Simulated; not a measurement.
C4H5B, SMILES `B1C=CC=C1` (charge 0, multiplicity 3).

Cartesian coordinates (Å):
SMILES: B1C=CC=C1
```xyz
10

B      0.3692     1.2702     0.1366
C      1.2559     0.0172     0.0082
C      0.3949    -1.1254    -0.1174
C     -0.9376    -0.7418    -0.0835
C     -1.0527     0.6818     0.0670
H      0.6989     2.4045     0.2585
H      2.3332    -0.0904     0.0024
H      0.7288    -2.1493    -0.2243
H     -1.7692    -1.4301    -0.1607
H     -2.0213     1.1632     0.1133
```
Charge 0, spin multiplicity 3.

Task: Give the CASSCF energy (for this triplet the same as the ROHF energy) and the corrected energy for frozen-core SC-NEVPT2@CASSCF(2e,2o)/cc-pVTZ // B3LYP-D3(BJ)/def2-TZVP run with an electronic-structure code.

Result: 
```json
{
 "CASSCF energy": "-179.0444 Ha",
 "corrected_energy": "-179.7468 Ha"
}
```
